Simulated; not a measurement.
Values are calculated unless marked as measured or tabulated.
Spin polarisation of the 5d6 shell in neutral osmium. Start: [Xe] 4f14 5d(up 3, down 3) 6s2; electrons of 5d are moved from spin down to spin up, other shells keep equal spins. Level of theory: non-relativistic Kohn-Sham, PBE, spin-polarised, spherical densities, point nucleus (a radial shooting solver on a logarithmic mesh with Libxc functionals). Estimate the energy gained and the exchange splitting at a moment of 4 Bohr magnetons.

Answer. At moment 4 the spin-polarisation energy is -2.465 eV and the 5d exchange splitting 2.475 eV, that is 0.619 eV per Bohr magneton; E = -I m^2/4 would give I = 0.616 eV.

Two timed runs behind this took 0.14 s of wall time each, on one thread (processor not recorded).
